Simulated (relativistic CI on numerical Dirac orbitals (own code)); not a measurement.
# Md LXXXVI: q coefficients and field-shift factors

Calculated at this level of theory: Dirac-Coulomb-Breit CI, separate exchange-only KLI orbitals for each configuration, derivatives by finite differences, unscaled Slater integrals, QED left out (own radial code, finite nucleus).

Configuration list (outside the closed core [Ne]): 3s2 3p4, 3s2 3p3 3d, 3s 3p5, 3s2 3p2 3d2, 3p6, 3s 3p4 3d, 3p4 3d2, 3s 3p3 3d2. Levels of other configurations are missing.

With x = (α/α₀)² − 1 an excitation energy changes as ω = ω₀ + qx; K = 2q/ω₀ is the relative enhancement. Terms are leading LS components, so labels can repeat. The field-shift factor is F = δν/δ⟨r²⟩ for the transition from the lowest level.

Lowest level 3s2 3p4 3P_2.

```csv
Level,ω₀ (cm⁻¹),q (cm⁻¹),K,F (GHz/fm²)
3s2 3p4 1S_0,243181,25530,0.21,25.2
3s2 3p3 3d 3D°_2,2882840,306600,0.213,273
3s2 3p3 3d 3F°_3,2991263,300300,0.201,287
3s2 3p3 3d 3D°_1,2996642,320900,0.214,243
3s2 3p3 3d 3P°_0,2997563,334300,0.223,268
3s2 3p3 3d 3F°_4,5629138,3.124e+06,1.11,641
3s2 3p3 3d 3D°_2,5745005,3.164e+06,1.1,542
3s2 3p2 3d2 3F_2,5874445,639000,0.218,511
3s2 3p3 3d 3D°_3,5954508,3.164e+06,1.06,603
3s2 3p3 3d 3D°_1,6100747,3.187e+06,1.04,612
3s2 3p2 3d2 3P_0,6198360,684700,0.221,519
3s2 3p2 3d2 3F_3,8696451,3.484e+06,0.801,830
3s2 3p2 3d2 3P_2,8830172,3.487e+06,0.79,835
3s2 3p2 3d2 1G_4,8873424,3.458e+06,0.779,845
3s2 3p2 3d2 3P_1,8906198,3.516e+06,0.79,835
3s2 3p2 3d2 3F_4,11619731,6.324e+06,1.09,1150
3s2 3p2 3d2 3P_2,11745858,6.347e+06,1.08,1160
3s2 3p2 3d2 3P_0,12060899,6.368e+06,1.06,1150
3s2 3p4 3P_1,13433537,2.073e+07,3.09,-17900
3s2 3p4 1D_2,13534838,2.071e+07,3.06,-18000
3s 3p5 3P°_2,16011294,2.154e+07,2.69,-93000
3s2 3p3 3d 5D°_1,16103137,2.112e+07,2.62,-35800
3s2 3p3 3d 3F°_2,16184368,2.102e+07,2.6,-22400
```

At this charge energies of transitions that change n are usually good to better than 1 %, and those within a shell (Δn = 0) to a few per cent.
